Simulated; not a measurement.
## Nudged elastic band run: H6OSn

Input:

```yaml
crystal:
  periodic: [false, false, false]
  atoms:
    - { symbol: Sn, position_ang: [0.363266, 0.046283, -0.132063] }
    - { symbol: H, position_ang: [0.466057, -0.058005, 1.567158] }
    - { symbol: H, position_ang: [1.96772, -0.000846, -0.740156] }
    - { symbol: H, position_ang: [-0.347381, 1.507812, -0.626251] }
    - { symbol: H, position_ang: [-0.458889, -1.304447, -0.768942] }
    - { symbol: O, position_ang: [-2.534506, 0.010744, 1.033729] }
    - { symbol: H, position_ang: [-2.899164, -0.847886, 0.826558] }
    - { symbol: H, position_ang: [-2.453801, 0.016644, 1.985866] }
basis:
  gaussian: { orbitals: def2-SVP }
hamiltonian:
  xc: { name: BHLYP }
neb:
  order_check: false
  images: 9
  f_tol: 0.05
  max_iterations: 55
  final_atoms:
    - { symbol: Sn, position_ang: [-0.12197787, -0.10172798, -0.89730027] }
    - { symbol: H, position_ang: [-1.50712428, 0.38279382, 3.67537451] }
    - { symbol: H, position_ang: [1.46712217, -0.34915705, -0.35541845] }
    - { symbol: H, position_ang: [-0.419883, 1.51944394, -1.34067765] }
    - { symbol: H, position_ang: [-0.55624922, -1.17013147, -2.15675746] }
    - { symbol: O, position_ang: [-1.22184109, -0.53672582, 0.69578575] }
    - { symbol: H, position_ang: [-2.16588691, -0.51964168, 0.55422642] }
    - { symbol: H, position_ang: [-1.37085779, 0.14544524, 2.97066616] }
  initial_path:
    images:
      - { positions_ang: [[0.363266, 0.046283, -0.132063], [0.466057, -0.058005, 1.567158], [1.96772, -0.000846, -0.740156], [-0.347381, 1.507812, -0.626251], [-0.458889, -1.304447, -0.768942], [-2.534506, 0.010744, 1.033729], [-2.899164, -0.847886, 0.826558], [-2.453801, 0.016644, 1.985866]] }
      - { positions_ang: [[0.29071807, 0.03759049, -0.10533757], [0.37197409, -0.04503219, 1.67203731], [1.9027073, 0.00125791, -0.70692768], [-0.44280485, 1.4897495, -0.61750081], [-0.52925428, -1.32796994, -0.73054977], [-2.45676634, 0.00735046, 0.96881707], [-2.85663278, -0.80624234, 0.68881185], [-2.17663921, 0.01359512, 1.97654858]] }
      - { positions_ang: [[0.21817014, 0.02889798, -0.07861213], [0.27789119, -0.03205938, 1.77691663], [1.83769459, 0.00336182, -0.67369936], [-0.5382287, 1.47168699, -0.60875063], [-0.59961955, -1.35149288, -0.69215753], [-2.37902669, 0.00395691, 0.90390515], [-2.81410156, -0.76459868, 0.55106571], [-1.89947742, 0.01054623, 1.96723117]] }
      - { positions_ang: [[0.14562221, 0.02020548, -0.0518867], [0.18380828, -0.01908657, 1.88179594], [1.77268189, 0.00546573, -0.64047104], [-0.63365255, 1.45362449, -0.60000044], [-0.66998483, -1.37501582, -0.6537653], [-2.30128703, 0.00056337, 0.83899322], [-2.77157035, -0.72295502, 0.41331956], [-1.62231562, 0.00749735, 1.95791375]] }
      - { positions_ang: [[0.07307428, 0.01151297, -0.02516126], [0.08972537, -0.00611376, 1.98667525], [1.70766918, 0.00756964, -0.60724273], [-0.7290764, 1.43556198, -0.59125025], [-0.74035011, -1.39853876, -0.61537307], [-2.22354737, -0.00283017, 0.7740813], [-2.72903913, -0.68131136, 0.27557342], [-1.34515383, 0.00444846, 1.94859634]] }
      - { positions_ang: [[0.00052635, 0.00282046, 0.00156417], [-0.00435753, 0.00685905, 2.09155456], [1.64265648, 0.00967355, -0.57401441], [-0.82450025, 1.41749948, -0.58250006], [-0.81071539, -1.4220617, -0.57698083], [-2.14580771, -0.00622371, 0.70916937], [-2.68650791, -0.6396677, 0.13782727], [-1.06799204, 0.00139958, 1.93927892]] }
      - { positions_ang: [[-0.02397449, -0.01808923, -0.17820872], [-0.30491088, 0.082046, 2.40831855], [1.60754961, -0.06209257, -0.53029522], [-0.7435768, 1.43788837, -0.73413558], [-0.75982215, -1.37167565, -0.89293616], [-1.96101439, -0.11232413, 0.70649265], [-2.58238371, -0.6156625, 0.2211071], [-1.12856519, 0.03020871, 2.14555637]] }
      - { positions_ang: [[-0.04847534, -0.03899892, -0.35798161], [-0.60546423, 0.15723296, 2.72508254], [1.57244275, -0.13385869, -0.48657602], [-0.66265335, 1.45827726, -0.8857711], [-0.70892892, -1.32128961, -1.20889148], [-1.77622106, -0.21842456, 0.70381592], [-2.47825951, -0.59165729, 0.30438693], [-1.18913834, 0.05901784, 2.35183382]] }
      - { positions_ang: [[-0.07297618, -0.0599086, -0.53775449], [-0.90601758, 0.23241991, 3.04184653], [1.53733589, -0.20562481, -0.44285683], [-0.5817299, 1.47866615, -1.03740662], [-0.65803569, -1.27090356, -1.52484681], [-1.59142774, -0.32452498, 0.7011392], [-2.37413531, -0.56765209, 0.38766676], [-1.24971149, 0.08782697, 2.55811126]] }
      - { positions_ang: [[-0.09747703, -0.08081829, -0.71752738], [-1.20657093, 0.30760687, 3.35861052], [1.50222903, -0.27739093, -0.39913764], [-0.50080645, 1.49905505, -1.18904213], [-0.60714246, -1.22051752, -1.84080213], [-1.40663442, -0.4306254, 0.69846247], [-2.27001111, -0.54364688, 0.47094659], [-1.31028464, 0.11663611, 2.76438871]] }
      - { positions_ang: [[-0.12197787, -0.10172798, -0.89730027], [-1.50712428, 0.38279382, 3.67537451], [1.46712217, -0.34915705, -0.35541845], [-0.419883, 1.51944394, -1.34067765], [-0.55624922, -1.17013147, -2.15675746], [-1.22184109, -0.53672582, 0.69578575], [-2.16588691, -0.51964168, 0.55422642], [-1.37085779, 0.14544524, 2.97066616]] }
```

Launched with:

```bash
$ dft run input.yaml --threads 1 --pin off --max-ram 2048MiB --backend cpu --events-out ev --progress --plain --runs-dir out
```

Output, in part (warnings, iteration lines, the closing report on the highest movable image, with atoms numbered from 0):

```
NEB end point (image 0): max|allowed force component| = 8.939e-4 eV/Å (the criterion of neb.relax_end_points is 1.000e-2)
NEB end point (image 10): max|allowed force component| = 6.584e-3 eV/Å (the criterion of neb.relax_end_points is 1.000e-2)
NEB iter   1: max|band force component| = 6.966e0 eV/Å  barrier→ = 4.1468 eV  barrier← = 3.8125 eV  Δτ_max = 0.2000 Å  (257 SCF iters)
NEB iter   2: max|band force component| = 3.307e0 eV/Å  barrier→ = 2.8094 eV  barrier← = 2.4751 eV  Δτ_max = 0.2000 Å  (252 SCF iters)
NEB iter   3: max|band force component| = 8.570e0 eV/Å  barrier→ = 2.2891 eV  barrier← = 1.9547 eV  Δτ_max = 0.1010 Å  (231 SCF iters)
NEB iter   4: max|band force component| = 1.012e0 eV/Å  barrier→ = 2.0644 eV  barrier← = 1.7301 eV  Δτ_max = 0.2000 Å  (226 SCF iters)
NEB iter   5: max|band force component| = 1.156e0 eV/Å  barrier→ = 2.0873 eV  barrier← = 1.7529 eV  Δτ_max = 0.1002 Å  (225 SCF iters)
NEB iter   6: max|band force component| = 5.172e-1 eV/Å  barrier→ = 1.9682 eV  barrier← = 1.6338 eV  Δτ_max = 0.2000 Å  (218 SCF iters)
NEB iter   7: max|band force component| = 6.194e0 eV/Å  barrier→ = 2.1434 eV  barrier← = 1.8090 eV  Δτ_max = 0.1017 Å  (224 SCF iters)
NEB iter   8: max|band force component| = 1.100e0 eV/Å  barrier→ = 1.6209 eV  barrier← = 1.2865 eV  Δτ_max = 0.1318 Å  (210 SCF iters)
NEB iter   9: max|band force component| = 1.346e0 eV/Å  barrier→ = 1.5464 eV  barrier← = 1.2120 eV  CI = image 3  Δτ_max = 0.2000 Å  (216 SCF iters)
NEB iter  10: max|band force component| = 1.228e0 eV/Å  barrier→ = 1.8726 eV  barrier← = 1.5383 eV  CI = image 3  Δτ_max = 0.2000 Å  (220 SCF iters)
NEB iter  11: max|band force component| = 1.272e0 eV/Å  barrier→ = 1.8720 eV  barrier← = 1.5377 eV  CI = image 3  Δτ_max = 0.1927 Å  (209 SCF iters)
NEB iter  12: max|band force component| = 8.294e-1 eV/Å  barrier→ = 2.0491 eV  barrier← = 1.7147 eV  CI = image 3  Δτ_max = 0.2000 Å  (218 SCF iters)
NEB iter  13: max|band force component| = 1.314e0 eV/Å  barrier→ = 2.0081 eV  barrier← = 1.6738 eV  CI = image 3  Δτ_max = 0.1041 Å  (223 SCF iters)
NEB iter  14: max|band force component| = 4.165e-1 eV/Å  barrier→ = 1.9762 eV  barrier← = 1.6419 eV  CI = image 3  Δτ_max = 0.0811 Å  (215 SCF iters)
NEB iter  15: max|band force component| = 2.422e-1 eV/Å  barrier→ = 1.9771 eV  barrier← = 1.6428 eV  CI = image 3  Δτ_max = 0.1731 Å  (209 SCF iters)
NEB iter  16: max|band force component| = 1.959e0 eV/Å  barrier→ = 1.9703 eV  barrier← = 1.6359 eV  CI = image 3  Δτ_max = 0.1035 Å  (208 SCF iters)
NEB iter  17: max|band force component| = 4.030e-1 eV/Å  barrier→ = 1.9604 eV  barrier← = 1.6260 eV  CI = image 3  Δτ_max = 0.1648 Å  (208 SCF iters)
NEB iter  18: max|band force component| = 2.607e-1 eV/Å  barrier→ = 1.9442 eV  barrier← = 1.6099 eV  CI = image 3  Δτ_max = 0.1733 Å  (218 SCF iters)
NEB iter  19: max|band force component| = 4.061e-1 eV/Å  barrier→ = 1.9202 eV  barrier← = 1.5859 eV  CI = image 3  Δτ_max = 0.0871 Å  (224 SCF iters)
NEB iter  20: max|band force component| = 3.923e-1 eV/Å  barrier→ = 1.9031 eV  barrier← = 1.5687 eV  CI = image 3  Δτ_max = 0.0882 Å  (210 SCF iters)
NEB iter  21: max|band force component| = 3.879e-1 eV/Å  barrier→ = 1.8881 eV  barrier← = 1.5538 eV  CI = image 3  Δτ_max = 0.0877 Å  (210 SCF iters)
NEB iter  22: max|band force component| = 3.125e-1 eV/Å  barrier→ = 1.8735 eV  barrier← = 1.5392 eV  CI = image 3  Δτ_max = 0.0877 Å  (208 SCF iters)
NEB iter  23: max|band force component| = 2.086e-1 eV/Å  barrier→ = 1.8629 eV  barrier← = 1.5286 eV  CI = image 3  Δτ_max = 0.0865 Å  (208 SCF iters)
NEB iter  24: max|band force component| = 1.986e-1 eV/Å  barrier→ = 1.8586 eV  barrier← = 1.5243 eV  CI = image 3  Δτ_max = 0.0862 Å  (204 SCF iters)
NEB iter  25: max|band force component| = 1.494e-1 eV/Å  barrier→ = 1.8576 eV  barrier← = 1.5232 eV  CI = image 3  Δτ_max = 0.0864 Å  (204 SCF iters)
NEB iter  26: max|band force component| = 1.509e-1 eV/Å  barrier→ = 1.8562 eV  barrier← = 1.5218 eV  CI = image 3  Δτ_max = 0.0436 Å  (204 SCF iters)
NEB iter  27: max|band force component| = 1.434e-1 eV/Å  barrier→ = 1.8554 eV  barrier← = 1.5210 eV  CI = image 3  Δτ_max = 0.0218 Å  (205 SCF iters)
NEB iter  28: max|band force component| = 9.755e-2 eV/Å  barrier→ = 1.8550 eV  barrier← = 1.5207 eV  CI = image 3  Δτ_max = 0.0218 Å  (198 SCF iters)
NEB iter  29: max|band force component| = 9.505e-2 eV/Å  barrier→ = 1.8550 eV  barrier← = 1.5206 eV  CI = image 3  Δτ_max = 0.0218 Å  (196 SCF iters)
NEB iter  30: max|band force component| = 8.860e-2 eV/Å  barrier→ = 1.8549 eV  barrier← = 1.5206 eV  CI = image 3  Δτ_max = 0.0436 Å  (194 SCF iters)
NEB iter  31: max|band force component| = 1.322e-1 eV/Å  barrier→ = 1.8549 eV  barrier← = 1.5206 eV  CI = image 3  Δτ_max = 0.0218 Å  (197 SCF iters)
NEB iter  32: max|band force component| = 7.658e-2 eV/Å  barrier→ = 1.8549 eV  barrier← = 1.5205 eV  CI = image 3  Δτ_max = 0.0436 Å  (196 SCF iters)
NEB iter  33: max|band force component| = 5.284e-2 eV/Å  barrier→ = 1.8549 eV  barrier← = 1.5205 eV  CI = image 3  Δτ_max = 0.0435 Å  (194 SCF iters)
NEB iter  34: max|band force component| = 7.743e-2 eV/Å  barrier→ = 1.8549 eV  barrier← = 1.5205 eV  CI = image 3  Δτ_max = 0.0433 Å  (193 SCF iters)
NEB iter  35: max|band force component| = 5.794e-2 eV/Å  barrier→ = 1.8549 eV  barrier← = 1.5205 eV  CI = image 3  Δτ_max = 0.0858 Å  (188 SCF iters)
NEB iter  36: max|band force component| = 6.048e-2 eV/Å  barrier→ = 1.8549 eV  barrier← = 1.5205 eV  CI = image 3  Δτ_max = 0.0862 Å  (187 SCF iters)
NEB iter  37: max|band force component| = 6.319e-2 eV/Å  barrier→ = 1.8549 eV  barrier← = 1.5205 eV  CI = image 3  Δτ_max = 0.0856 Å  (185 SCF iters)
NEB iter  38: max|band force component| = 1.026e-1 eV/Å  barrier→ = 1.8549 eV  barrier← = 1.5205 eV  CI = image 3  Δτ_max = 0.0434 Å  (182 SCF iters)
NEB iter  39: max|band force component| = 1.063e-1 eV/Å  barrier→ = 1.8549 eV  barrier← = 1.5205 eV  CI = image 3  Δτ_max = 0.0217 Å  (178 SCF iters)
NEB iter  40: max|band force component| = 1.098e-1 eV/Å  barrier→ = 1.8548 eV  barrier← = 1.5205 eV  CI = image 3  Δτ_max = 0.0109 Å  (176 SCF iters)
NEB iter  41: max|band force component| = 1.045e-1 eV/Å  barrier→ = 1.8548 eV  barrier← = 1.5205 eV  CI = image 3  Δτ_max = 0.0054 Å  (172 SCF iters)
NEB iter  42: max|band force component| = 7.390e-2 eV/Å  barrier→ = 1.8548 eV  barrier← = 1.5205 eV  CI = image 3  Δτ_max = 0.0054 Å  (171 SCF iters)
NEB iter  43: max|band force component| = 3.753e-2 eV/Å  barrier→ = 1.8548 eV  barrier← = 1.5205 eV  CI = image 3  Δτ_max = 0.0000 Å  (378 SCF iters)
Total energy: -7968.48919528 eV, -292.8365766905 hartree
Atom 0 at    -0.179884     0.001611    -0.231081 Å, force     0.000690    -0.000295    -0.000270 eV/Å
Atom 1 at    -0.261110    -1.019567     1.631716 Å, force     0.000094     0.000088    -0.000352 eV/Å
Atom 2 at     1.272476     0.737089     0.252916 Å, force     0.000152     0.000120    -0.000011 eV/Å
Atom 3 at    -0.961647     1.029254    -1.368416 Å, force     0.000019     0.000087     0.000098 eV/Å
Atom 4 at    -0.074678    -1.539937    -0.948448 Å, force     0.000058    -0.000153     0.000041 eV/Å
Atom 5 at    -1.800218     0.369649     1.161717 Å, force    -0.002240    -0.003708     0.001042 eV/Å
Atom 6 at    -2.736109     0.274225     0.968664 Å, force     0.000615     0.002103    -0.000118 eV/Å
Atom 7 at    -1.155529    -0.482025     1.678831 Å, force     0.000611     0.001758    -0.000430 eV/Å
Dipole moment:    -0.248580    -0.009612    -0.232443 e Å
```

It converged. Neighbouring images differ by up to 1.7 eV, so the band resolves the path poorly. A vibrational analysis at the climbing image gives one clearly imaginary mode, 1539i cm⁻¹: a first-order saddle point. The orbitals stay closed-shell, which can raise the energy where a bond breaks towards radicals; this wasn't checked here.

Final band (atoms are numbered from 1 in the order of the input):

```tsv
image	path coordinate (Å)	energy (kJ/mol)	Sn1–H2 (Å)	O6–H8 (Å)	Sn1–O6 (Å)
0	0.00	0.0	1.71	0.96	3.12
1	1.78	8.9	1.70	0.96	3.32
2	3.55	10.5	1.71	0.96	3.33
3	5.32	179.0	2.13	1.19	2.17
4	6.16	63.1	2.69	1.85	2.01
5	7.00	36.0	3.48	2.33	1.99
6	7.84	33.5	4.12	2.39	1.98
7	8.69	32.4	4.59	2.38	1.98
8	9.53	32.2	4.84	2.37	1.98
9	10.37	32.2	4.88	2.36	1.98
10	11.21	32.3	4.80	2.38	1.98
```

Run time: 13 min on 1 thread of Arm Neoverse V2 (shared host), peak memory 0.14 GiB.
